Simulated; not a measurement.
The gradient vanishes at this geometry of GeH4Si2.

```xyz
7

Si     1.1328    -0.0205     0.0583
Si    -0.8455     1.1116    -0.0750
Ge    -0.9846    -1.0409    -0.0187
H      1.9568    -0.0386     1.3012
H      2.0784    -0.1024    -1.0920
H     -1.5391     2.4278    -0.1469
H     -1.7988    -2.3371    -0.0270
```
Charge 0, spin multiplicity 1.

### Question
A frequency calculation with PBE0/def2-TZVP, restricted follows. What does it show?

### Answer
Minimum. Modes (cm⁻¹): 178, 282, 328, 374, 443, 530 (the lowest ones). Another start of this set ends 0.288 eV lower at this level (bonds 1 Ge–H, 1 Ge–Si, 4 H–Si, 1 Si–Si; Cs).
